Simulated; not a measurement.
The livermorium ion Lv80+, 36 electrons, occupied as [Kr] (not the ground configuration).

Method: Dirac Kohn-Sham, PBEsol, spin-unpolarised, spherical densities, finite nucleus; Fermi nuclear charge, rms radius 6.12 fm (estimated from 0.836 A^(1/3) + 0.57 fm); computed with a radial shooting solver on a logarithmic mesh with Libxc functionals.

Energy parts (eV):
part                       energy
total                 -1248810.46
kinetic                1940375.23
electron-nucleus      -3353311.94
Hartree                 177915.96
exchange-correlation    -13789.71

Orbitals (lengths in bohr, moments of r in powers of bohr; r(max) is where P^2 peaks):
orbital  occ.  eigenvalue (eV)    r(max)
1s1/2       2        -216647.9  0.004765
2s1/2       2        -49329.63   0.03222
2p1/2       2        -48422.78   0.02032
2p3/2       4        -35081.11   0.03311
3s1/2       2        -17255.94   0.09292
3p1/2       2        -16798.42   0.08387
3p3/2       4        -13444.25    0.1078
3d3/2       4        -12722.60   0.08098
3d5/2       6        -12166.58   0.08665
4s1/2       2        -8286.100    0.1984
4p1/2       2        -8070.265    0.1916
4p3/2       4        -6894.922    0.2286
4d3/2       0        -6572.199    0.2120
4d5/2       0        -6369.556    0.2206
5s1/2       0        -4835.134    0.3524
5p1/2       0        -4728.113    0.3482
5p3/2       0        -4189.742    0.3982

The highest occupied level is 4p3/2 at -6894.9 eV. The electron density at the nucleus is 5.038e+07 e/bohr^3.

Cost: the calculation behind this took 0.08 s on one thread (processor not recorded).
